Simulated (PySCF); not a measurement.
The same groups moved round the core (azulene cyano). All species are isolated molecules in the gas phase. Strings in code marks are SMILES.

All values below come from PySCF with PBE-D3(BJ)/def2-TZVP // B3LYP-D3(BJ)/def2-SVP. Excitations are Tamm–Dancoff values on a coarser integration grid. The basis has no diffuse functions, so Rydberg states are missing or too high.

```csv
species,S1 oscillator strength,T1 excitation (TDA) (eV)
`c1c(ccc2-c(c1)ccc2)C#N`,0.011,1.68
`c1(C#N)ccc2cccccc1-2`,…,1.92
`c1c2cccc-2cc(C#N)cc1`,0.013,1.91
`c1c2ccccc(c-2cc1)C#N`,0.012,…
```

Q: Fill in the missing entries.

A: 
- `c1(C#N)ccc2cccccc1-2`, S1 oscillator strength: 0.006
- `c1c2ccccc(c-2cc1)C#N`, T1 excitation (TDA) (eV): 1.70
